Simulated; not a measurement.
All-electron atom: the astatine ion At2+ in [Xe] 4f14 5d9.75 6s2 6p3 7p0.25 (fractional occupations, a model configuration).

Calculated with a radial shooting solver on a logarithmic mesh with Libxc functionals: Dirac Kohn-Sham, PBE, spin-unpolarised, spherical densities, finite nucleus; open shells fill j = l - 1/2 first; Fermi nuclear charge, rms radius 5.5391 fm.

Energy parts (hartree):
part                       energy
total                 -22918.1336
kinetic                27019.7417
electron-nucleus      -58216.4415
Hartree                 8693.4334
exchange-correlation    -414.8672

Orbitals (lengths in bohr, moments of r in powers of bohr; r(max) is where P^2 peaks):
orbital  occ.  eigenvalue (hartree)    r(max)      <r>   <1/r>
1s1/2       2             -3516.640  0.009301  0.01529   107.1
2s1/2       2             -637.6225   0.05456  0.06359   26.67
2p1/2       2             -613.5400   0.03964  0.05196   26.64
2p3/2       4             -518.0030   0.04771  0.06126   20.80
3s1/2       2             -156.1428    0.1536   0.1653   9.767
3p1/2       2             -145.1583    0.1428   0.1559   9.680
3p3/2       4             -123.6217    0.1590   0.1728   8.150
3d3/2       4             -105.6189    0.1231   0.1498   8.051
3d5/2       6             -101.0895    0.1275   0.1548   7.719
4s1/2       2             -37.36708    0.3440   0.3632   4.162
4p1/2       2             -32.53255    0.3409   0.3632   4.054
4p3/2       4             -27.15418    0.3733   0.3983   3.526
4d3/2       4             -19.28871    0.3632   0.4000   3.335
4d5/2       6             -18.28554    0.3728   0.4110   3.218
4f5/2       6              -8.03684    0.3254   0.4148   2.906
4f7/2       8              -7.79811    0.3298   0.4207   2.862
5s1/2       2              -7.59783    0.7371   0.7891   1.771
5p1/2       2              -5.86730    0.7674   0.8340   1.653
5p3/2       4              -4.76882    0.8415   0.9189   1.460
5d3/2       4              -2.29747    0.9481    1.095   1.204
5d5/2    5.75              -2.15157    0.9757    1.130   1.161
6s1/2       2              -1.40375     1.687    1.875  0.6937
6p1/2       2              -0.98419     1.903    2.160  0.5953
6p3/2       1              -0.84116     2.117    2.404  0.5280
7p1/2    0.25              -0.33117     4.779    5.154  0.2464
7p3/2       0              -0.30397     5.215    5.566  0.2278

The highest occupied level is 7p1/2 at -9.012 eV. The electron density at the nucleus is 3.504e+06 e/bohr^3. The density falls to 0.001 e/bohr^3 at r = 4.07 bohr.

Run time: the calculation behind this took 0.16 s on one thread (processor not recorded).
